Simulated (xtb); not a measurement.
xtb input:

```bash
xtb mol.xyz --gfn 2 --sp --chrg 1 --uhf 1
```
mol.xyz:
```
2

In    -0.00000000    -0.00000000    -1.08152155
Br     0.00000000     0.00000000     1.51413017
```

Problem. Predict the final energy.

Solution. -4.88560 Eh (GFN2-xTB).
